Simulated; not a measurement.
The gradient vanishes at this geometry of Al3Si2 (point group C2v).

```xyz
5

Si     1.6227     0.0000     0.0537
Al     0.0000     1.6563    -0.9804
Si    -1.6227     0.0000     0.0537
Al     0.0000    -1.6563    -0.9804
Al     0.0000     0.0000     1.8535
```
Charge 0, spin multiplicity 2.

Task: Minimum or saddle, according to B3LYP (VWN5)-D3(BJ)/def2-TZVP, unrestricted as run?

Result: Minimum. Modes (cm⁻¹): 65, 75, 168, 192, 203, 247 (the lowest ones). The finite-difference Hessian keeps the D3 coordination weights fixed. Another start of this set ends 0.52 eV lower at this level (planar, 6 bonds (1 Al with 1 neighbour, 2 Al with 2 neighbours, 1 Si with 3 neighbours, 1 Si with 4 neighbours); Cs). <S²> is 0.91 against 0.75 for a pure state. The multiplicity was held at 2; other spin states were not compared, and one may lie lower.
